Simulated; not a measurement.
```yaml
crystal:
  periodic: [false, false, false]
  atoms:
    - {symbol: C, position_ang: [-3.884205, -0.063385, 0.822085]}
    - {symbol: C, position_ang: [-2.430964, -0.126895, 1.140357]}
    - {symbol: C, position_ang: [-1.917281, 0.135168, 0.309765]}
    - {symbol: C, position_ang: [-1.016995, 0.073180, 0.484841]}
    - {symbol: C, position_ang: [-0.585773, 0.313929, -0.298691]}
    - {symbol: C, position_ang: [0.397937, 0.283041, -0.169100]}
    - {symbol: C, position_ang: [1.061567, 0.548141, -0.870482]}
    - {symbol: C, position_ang: [1.814365, 0.472069, -0.832865]}
    - {symbol: C, position_ang: [2.157427, -0.402816, -0.559743]}
    - {symbol: C, position_ang: [3.575463, -0.341736, -0.365438]}
    - {symbol: S, position_ang: [4.081140, -1.551328, -0.138486]}
    - {symbol: Cu, position_ang: [2.619636, -1.726972, 0.680143]}
    - {symbol: H, position_ang: [-3.684675, -0.289582, 1.344314]}
    - {symbol: H, position_ang: [-3.498614, 0.665600, 0.799895]}
    - {symbol: H, position_ang: [-4.098689, -0.496142, 0.357005]}
    - {symbol: H, position_ang: [-2.643405, 0.234354, 1.508968]}
    - {symbol: H, position_ang: [-2.280975, -0.754219, 1.133421]}
    - {symbol: H, position_ang: [-2.080815, -0.225794, -0.267519]}
    - {symbol: H, position_ang: [-2.408233, 0.890696, 0.108078]}
    - {symbol: H, position_ang: [-0.852405, 0.500323, 0.944716]}
    - {symbol: H, position_ang: [-0.872386, -0.564523, 0.579612]}
    - {symbol: H, position_ang: [-0.647547, 1.096418, -0.543948]}
    - {symbol: H, position_ang: [-0.663938, -0.055071, -0.826575]}
    - {symbol: H, position_ang: [0.623228, -0.442390, 0.049308]}
    - {symbol: H, position_ang: [0.564433, 0.627330, 0.432455]}
    - {symbol: H, position_ang: [0.726740, 1.071520, -1.080949]}
    - {symbol: H, position_ang: [0.904344, 0.063583, -1.370736]}
    - {symbol: H, position_ang: [2.280150, 1.065759, -0.277651]}
    - {symbol: H, position_ang: [2.481751, 0.685998, -1.258054]}
    - {symbol: H, position_ang: [1.882901, -0.648459, 0.105435]}
    - {symbol: H, position_ang: [1.998710, -0.801488, -0.934471]}
    - {symbol: H, position_ang: [3.360066, -0.168082, -1.079384]}
    - {symbol: H, position_ang: [3.235216, 0.092420, 0.104610]}
basis:
  gaussian: {orbitals: aug-cc-pVDZ}
hamiltonian: {xc: {name: wB97M-V}}
```

```sh
$ dft run in.yaml --threads 4 --pin off --events-out ev --progress --plain --max-ram 6963MiB
```

Question: Does this run fit into the memory that it is given?

Answer: No. It has 505 basis functions, and the program plans for 9 GiB where 7 GiB are given.

Timing: the calculation behind this (33 atoms in its input) lasted 73 s of wall time on 4 threads of Arm Neoverse N1. The host was shared, so the time is rough. The program was a development build.
